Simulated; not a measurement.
Results of a calculation; reference values are marked as such.
Species: Ti2+. Configuration: [Ar] 3d2. Level of theory: scalar-relativistic Kohn-Sham, r2SCAN, spin-unpolarised, spherical densities, finite nucleus; meta-GGA in the generalised Kohn-Sham scheme; Fermi nuclear charge, rms radius 3.5921 fm (a radial shooting solver on a logarithmic mesh with Libxc functionals).

Unscreened Slater integrals over Kohn-Sham orbitals (hartree). Empty in this configuration: 4s.

\begin{tabular}{lr}
integral & value \\ \hline
F0(3d,3d) & 0.64900 \\
F2(3d,3d) & 0.29832 \\
F4(3d,3d) & 0.18523 \\
F0(3d,3p) & 0.72725 \\
F2(3d,3p) & 0.34088 \\
G1(3d,3p) & 0.42561 \\
G3(3d,3p) & 0.25544 \\
F0(3d,3s) & 0.74852 \\
G2(3d,3s) & 0.32035 \\
F0(3d,2p) & 0.91603 \\
F2(3d,2p) & 0.14770 \\
G1(3d,2p) & 0.099706 \\
G3(3d,2p) & 0.056310 \\
F0(3d,4s) & 0.37085 \\
G2(3d,4s) & 0.059613 \\
F0(3p,3p) & 0.83361 \\
F2(3p,3p) & 0.41929 \\
F0(3p,3s) & 0.86215 \\
G1(3p,3s) & 0.57384 \\
F0(3p,2p) & 1.1335 \\
F2(3p,2p) & 0.21436 \\
G0(3p,2p) & 0.083690 \\
G2(3p,2p) & 0.086394 \\
F0(3p,4s) & 0.38415 \\
G1(3p,4s) & 0.027632 \\
F0(3s,3s) & 0.89394 \\
F0(3s,2p) & 1.1884 \\
G1(3s,2p) & 0.094057 \\
F0(3s,4s) & 0.38691 \\
G0(3s,4s) & 0.019312 \\
F0(2p,2p) & 3.1586 \\
F2(2p,2p) & 1.4816 \\
F0(2p,4s) & 0.41677 \\
G1(2p,4s) & 0.010025 \\
F0(4s,4s) & 0.30222 \\
\end{tabular}

Derived for the open shells (J is the average intra-shell exchange parameter used in DFT+U). 3d: Racah B = F2/49 - 5 F4/441 = 0.003988 hartree, C = 35 F4/441 = 0.01470 hartree, C/B = 3.69, F4/F2 = 0.621, J = (F2 + F4)/14 = 0.03454 hartree.

The calculation behind this needed 0.08 s (wall time) on one thread (processor not recorded).
